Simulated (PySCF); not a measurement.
C$_{4}$H$_{9}$NSi (SMILES C=C[SiH](N)C=C), singlet, at a GFN2-xTB geometry; B3LYP/6-31G, C-PCM(n-hexane) (PySCF).

PySCF was given this input:
```python
from pyscf import gto, scf, dft, solvent

mol = gto.Mole()
mol.atom = '''
    Si   -0.002006    0.342001   -0.300372
    N    -0.673734    1.622147    0.648792
    C     1.667745   -0.312576    0.310393
    C     2.804616   -0.239671   -0.362693
    C    -1.226274   -1.091008   -0.236086
    C    -2.493441   -0.989726    0.129327
    H     0.143393    0.900249   -1.649645
    H    -0.162910    2.486877    0.723260
    H    -1.095294    1.399116    1.536032
    H     1.692478   -0.775211    1.292574
    H     2.850236    0.205641   -1.343838
    H     3.740363   -0.618974    0.021640
    H    -0.855796   -2.064525   -0.535970
    H    -3.167944   -1.833649    0.145139
    H    -2.916185   -0.044684    0.428829
'''
mol.basis = '6-31g'
mol.charge = 0
mol.spin = 0
mol.verbose = 4
mol.build()

mf = dft.RKS(mol)
mf.xc = 'b3lyp'
mf = mf.PCM()
mf.with_solvent.method = 'C-PCM'
mf.with_solvent.eps = 1.8819
mf.kernel()
```

What the program printed (banner, timings and long lists left out):

```
PySCF version 2.14.0

[INPUT] verbose = 4
[INPUT] num. atoms = 15
[INPUT] num. electrons = 54
[INPUT] charge = 0
[INPUT] spin (= nelec alpha-beta = 2S) = 0
[INPUT] symmetry False subgroup None
[INPUT] Mole.unit = angstrom
[INPUT] Symbol           X                Y                Z      unit          X                Y                Z       unit  Magmom
[INPUT]  1 Si    -0.002006000000   0.342001000000  -0.300372000000 AA   -0.003790790606   0.646288224327  -0.567620815488 Bohr   0.0
[INPUT]  2 N     -0.673734000000   1.622147000000   0.648792000000 AA   -1.273172740808   3.065413563785   1.226039191809 Bohr   0.0
[INPUT]  3 C      1.667745000000  -0.312576000000   0.310393000000 AA    3.151581295613  -0.590683033112   0.586557760982 Bohr   0.0
[INPUT]  4 C      2.804616000000  -0.239671000000  -0.362693000000 AA    5.299956124573  -0.452912550001  -0.685390437297 Bohr   0.0
[INPUT]  5 C     -1.226274000000  -1.091008000000  -0.236086000000 AA   -2.317322013675  -2.061706319709  -0.446137881844 Bohr   0.0
[INPUT]  6 C     -2.493441000000  -0.989726000000   0.129327000000 AA   -4.711920597762  -1.870311078361   0.244392610512 Bohr   0.0
[INPUT]  7 H      0.143393000000   0.900249000000  -1.649645000000 AA    0.270973498180   1.701224053914  -3.117377252758 Bohr   0.0
[INPUT]  8 H     -0.162910000000   2.486877000000   0.723260000000 AA   -0.307855282953   4.699516435480   1.366763316853 Bohr   0.0
[INPUT]  9 H     -1.095294000000   1.399116000000   1.536032000000 AA   -2.069805685879   2.643946056497   2.902679798568 Bohr   0.0
[INPUT] 10 H      1.692478000000  -0.775211000000   1.292574000000 AA    3.198319891852  -1.464936478750   2.442610855734 Bohr   0.0
[INPUT] 11 H      2.850236000000   0.205641000000  -1.343838000000 AA    5.386165430376   0.388605169982  -2.539485775783 Bohr   0.0
[INPUT] 12 H      3.740363000000  -0.618974000000   0.021640000000 AA    7.068261676457  -1.169691338227   0.040893673336 Bohr   0.0
[INPUT] 13 H     -0.855796000000  -2.064525000000  -0.535970000000 AA   -1.617220058498  -3.901386827318  -1.012836510983 Bohr   0.0
[INPUT] 14 H     -3.167944000000  -1.833649000000   0.145139000000 AA   -5.986546537959  -3.465094418583   0.274272959993 Bohr   0.0
[INPUT] 15 H     -2.916185000000  -0.044684000000   0.428829000000 AA   -5.510790978565  -0.084440522150   0.810369364271 Bohr   0.0

nuclear repulsion = 274.871457895623
number of shells = 50
number of NR pGTOs = 192
number of NR cGTOs = 76
basis = 6-31g
ecp = {}

******** <class 'pyscf.solvent._attach_solvent.PCMRKS'> ********
method = PCMRKS
initial guess = minao
damping factor = 0
level_shift factor = 0
DIIS = <class 'pyscf.scf.diis.CDIIS'>
diis_start_cycle = 1
diis_space = 8
diis_damp = 0
SCF conv_tol = 1e-09
SCF conv_tol_grad = None
SCF max_cycles = 50
direct_scf = True
direct_scf_tol = 1e-13
XC library pyscf.dft.libxc version 7.1.2
    S. Lehtola, C. Steigemann, M. J. T. Oliveira, and M. A. L. Marques,  SoftwareX 7, 1–5 (2018)
XC functionals = b3lyp
    P. J. Stephens, F. J. Devlin, C. F. Chabalowski, and M. J. Frisch,  J. Phys. Chem. 98, 11623 (1994)
radial grids:
    Treutler-Ahlrichs [JCP 102, 346 (1995); DOI:10.1063/1.469408] (M4) radial grids

becke partition: Becke, JCP 88, 2547 (1988); DOI:10.1063/1.454033
pruning grids: <function nwchem_prune>
grids dens level: 3
symmetrized grids: False
atomic radii adjust function: <function treutler_atomic_radii_adjust>
small_rho_cutoff = 0
******** <class 'pyscf.solvent.pcm.PCM'> (In testing) ********

WARN: PCM is an experimental feature. It is still in testing.
Features and APIs may be changed in the future.

lebedev_order = 29 (302 grids per sphere)
eps = 1.8819
frozen = False
Set gradient conv threshold to 3.16228e-05
Initial guess from minao.
tot grids = 177832
PCM E_diel = -0.000194336202061788
Solvent Energy = -0.000194336202061788
init E= -502.448458406735
  HOMO = -0.301876482238596  LUMO = -0.0847947526887822  gap/eV = 5.90709
PCM E_diel = -0.00573030588538297
Solvent Energy = -0.00573030588538297
cycle= 1 E= -501.895904057816  delta_E= 0.553  |g|= 0.58  |ddm|= 3.52
  HOMO = -0.144576792631881  LUMO = 0.0452103506558343  gap/eV = 5.16437
PCM E_diel = -0.00266872662638243
Solvent Energy = -0.00266872662638243
cycle= 2 E= -501.853277647881  delta_E= 0.0426  |g|= 0.721  |ddm|= 1.28
  HOMO = -0.246782410264141  LUMO = 0.00481003831564664  gap/eV = 6.84618
PCM E_diel = -0.00377744610901181
Solvent Energy = -0.00377744610901181
cycle= 3 E= -501.979321256768  delta_E= -0.126  |g|= 0.0893  |ddm|= 0.756
  HOMO = -0.237446156139467  LUMO = -0.00111883537797097  gap/eV = 6.43079
PCM E_diel = -0.00376855336488817
Solvent Energy = -0.00376855336488817
cycle= 4 E= -501.981269214039  delta_E= -0.00195  |g|= 0.0162  |ddm|= 0.104
  HOMO = -0.237885540419729  LUMO = 0.000514505427460898  gap/eV = 6.48720
PCM E_diel = -0.00378245840238942
Solvent Energy = -0.00378245840238942
cycle= 5 E= -501.981339614925  delta_E= -7.04e-05  |g|= 0.00317  |ddm|= 0.0184
  HOMO = -0.237984082566294  LUMO = 0.000517129270047212  gap/eV = 6.48995
PCM E_diel = -0.00377820891230994
Solvent Energy = -0.00377820891230994
cycle= 6 E= -501.981341121  delta_E= -1.51e-06  |g|= 0.00224  |ddm|= 0.00459
  HOMO = -0.238029697221255  LUMO = 0.000487818271495355  gap/eV = 6.49039
PCM E_diel = -0.00377663958458997
Solvent Energy = -0.00377663958458997
cycle= 7 E= -501.981342515688  delta_E= -1.39e-06  |g|= 0.000131  |ddm|= 0.0023
  HOMO = -0.238039483847145  LUMO = 0.000501033901112447  gap/eV = 6.49102
PCM E_diel = -0.00377685819402878
Solvent Energy = -0.00377685819402878
cycle= 8 E= -501.981342520936  delta_E= -5.25e-09  |g|= 5.78e-05  |ddm|= 0.000251
  HOMO = -0.238040216777852  LUMO = 0.000497768987371305  gap/eV = 6.49095
PCM E_diel = -0.00377691628300041
Solvent Energy = -0.00377691628300041
cycle= 9 E= -501.9813425218  delta_E= -8.64e-10  |g|= 1.67e-05  |ddm|= 6.37e-05
  HOMO = -0.23803980202977  LUMO = 0.000497429211244294  gap/eV = 6.49093
PCM E_diel = -0.00377690284354951
Solvent Energy = -0.00377690284354951
Extra cycle  E= -501.981342521656  delta_E= 1.44e-10  |g|= 2.9e-05  |ddm|= 4.14e-05
converged SCF energy = -501.981342521656
```
